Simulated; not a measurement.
Starting geometry of a relaxation: Al(Me)(OiPr) (intended: SMILES [CH3][Al][O]C(C)C), flat 2D drawing taken as the geometry.

```xyz
16

Al    -1.4827    -0.3054     0.0000
C     -2.9300     0.4468     0.0000
H     -3.8991     0.9505     0.0000
H     -3.4341    -0.5233     0.0000
H     -2.4253     1.4178     0.0000
O     -0.1077     0.5719     0.0000
C      1.3395    -0.1803     0.0000
C      2.0917     1.2669     0.0000
C      0.5873    -1.6275     0.0000
H      2.3159    -0.6877     0.0000
H      2.5936     2.2327     0.0000
H      3.0566     0.7654     0.0000
H      1.1261     1.7687     0.0000
H      0.0858    -2.5926     0.0000
H      1.5539    -2.1298     0.0000
H     -0.4714    -1.3741     0.0000
```
Charge 0, spin multiplicity 2.

Level of theory: PBE0/def2-TZVP, unrestricted.

After 146 energy evaluations the energy has fallen by 420.0 kcal/mol and it ends as a complex of C3H7AlO + CH3 (closest contact O6···H13 2.6 Å). Against the intended bonding: No longer counted as bonds: C7–C8 (1.63 → 4.40 Å), C9–H16 (1.09 → 3.59 Å). Newly counted as bonds: Al1–H16 (1.47 → 1.58 Å) (as at the start). The end point (C1): very flat minimum (lowest mode 14 cm⁻¹; its symmetry is not resolved).

Final geometry:
```xyz
16

Al    -1.4703    -0.6348    -0.3195
C     -2.2952     1.0399     0.2002
H     -3.0115     1.3796    -0.5542
H     -2.8587     0.9209     1.1317
H     -1.5571     1.8303     0.3542
O      0.2388    -0.6895    -0.2702
C      1.1658    -1.6490    -0.4214
C      1.6595     2.6748     0.2391
C      1.1208    -2.8685     0.1025
H      2.0184    -1.3308    -1.0196
H      1.6694     3.3362    -0.6154
H      1.9815     3.0436     1.2023
H      1.3457     1.6462     0.1278
H      0.2900    -3.2027     0.7138
H      1.9345    -3.5583    -0.0744
H     -2.2314    -1.9378    -0.7970
```

Another start of this set ends 46.4 kcal/mol lower at this level (the intended structure, SMILES [CH3][Al][O]C(C)C; C1). At the end point <S²> = 0.75. The run left the plane of its flat start without a push: numerical noise or an electronic solution of lower symmetry broke it. Which piece holds the spin is not read from the run. Distances between the pieces and their soft modes are only loosely converged. Bonds are judged by distance (1.2 times the sum of covalent radii, 1.32 for bridging hydrogen, 1.5 where pieces are held stiffly; atoms across a flat four-ring of two O, N, S or halogen bridges, and doubly bridged s-block atoms, are not joined).

The first relaxation and Hessian took roughly 80 core-minutes.
